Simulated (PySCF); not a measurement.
## Electric field gradients and quadrupole coupling constants

Species: C₇H₁₃O₂P.
Geometry (GFN2-xTB, Å), atoms numbered from 1 in this order:
```
atom  x, y, z in Å
C1    -3.7857    0.6216   -0.1124
C2    -2.3429    0.7097   -0.4640
C3    -1.5093   -0.3155   -0.5553
P4     0.2165   -0.0216   -1.0180
O5     0.5679    1.3843   -1.2489
O6     0.4360   -0.9083   -2.3580
C7     1.2220   -0.9422    0.2081
C8     2.7006   -0.5525    0.0934
C9     2.5174    0.3824    1.2967
C10    1.1495   -0.2548    1.5761
H11   -4.0731   -0.3992    0.1278
H12   -4.0023    1.2661    0.7385
H13   -4.3909    0.9717   -0.9482
H14   -1.9540    1.7011   -0.6614
H15   -1.8177   -1.3345   -0.3754
H16    0.5545   -0.3013   -3.0911
H17    0.9808   -2.0038    0.1649
H18    2.9773   -0.0669   -0.8422
H19    3.3807   -1.3816    0.2819
H20    2.4313    1.4239    0.9978
H21    3.2576    0.2913    2.0894
H22    1.1595   -0.9532    2.4117
H23    0.3194    0.4421    1.6986
```

Field gradients from the PBE0/pcSseg-1 density (PySCF, non-relativistic), principal values in atomic units, ordered |Vxx| ≤ |Vyy| ≤ |Vzz|:

```tsv
atom	Vxx	Vyy	Vzz
O5	-0.3121	-0.4581	0.7702
O6	-0.1317	-1.3855	1.5172
```

Find the asymmetry η = (Vxx − Vyy)/Vzz and the couplings χ = eQV/h (234.96 MHz × Q in barn × V in au), with Q(17O) = −0.0256 b.

```tsv
atom	environment	nucleus	η	χzz (MHz)	χxx (MHz)	χyy (MHz)
O5	phosphoryl oxygen	17O	0.19	-4.633	1.877	2.756
O6	hydroxyl oxygen	17O	0.83	-9.13	0.79	8.33
```

The tensor is traceless: Vxx + Vyy + Vzz = 0.

What is Vzz at O5 in SI units (1 au = 9.71736 × 10²¹ V/m²)?

0.7702 au = 7.485 × 10²¹ V/m².

And the gradient at the other heavy atoms, for which no coupling is worked out here?

```
atom                     environment  Vzz (au)     η
  C1                  allylic carbon     0.057  0.59
  C2                alkene CH carbon     0.440  0.33
  C3                alkene CH carbon     0.214  0.81
  P4           phosphoryl phosphorus     0.770  0.56
  C7  sp3 carbon bound to phosphorus     0.032  0.65
  C8       four-membered-ring carbon     0.094  0.84
  C9       four-membered-ring carbon    -0.095  0.49
 C10       four-membered-ring carbon     0.083  0.79
```

What couplings would deuterons (Q(2H) = 0.00286 b) have in place of the hydrogens, at this geometry?

| atom | bonded to | bond length (Å) | Vzz (au) | η | χzz (kHz) |
| --- | --- | --- | --- | --- | --- |
| H11 | C1 | 1.087 | 0.3135 | 0.03 | 211 |
| H12 | C1 | 1.089 | 0.3113 | 0.03 | 209 |
| H13 | C1 | 1.090 | 0.3108 | 0.02 | 209 |
| H14 | C2 | 1.083 | 0.3121 | 0.04 | 210 |
| H15 | C3 | 1.080 | 0.3325 | 0.07 | 223 |
| H16 | O6 | 0.959 | 0.4821 | 0.10 | 324 |
| H17 | C7 | 1.090 | 0.3123 | 0.02 | 210 |
| H18 | C8 | 1.090 | 0.3066 | 0.03 | 206 |
| H19 | C8 | 1.089 | 0.3125 | 0.01 | 210 |
| H20 | C9 | 1.087 | 0.3105 | 0.01 | 209 |
| H21 | C9 | 1.088 | 0.3146 | 0.01 | 211 |
| H22 | C10 | 1.089 | 0.3122 | 0.01 | 210 |
| H23 | C10 | 1.091 | 0.3051 | 0.04 | 205 |

The structure is a single GFN2-xTB conformer in the gas phase; no vibrational or solvent corrections. GFN2-xTB bond lengths can be off by several hundredths of an ångström, more for odd bonds, and the gradients follow them. The small basis limits the accuracy of the gradients.

Run time: the PBE0/pcSseg-1 NMR shielding run behind this (23 atoms in its input) took 2.6 min of wall time on one thread (processor not recorded).
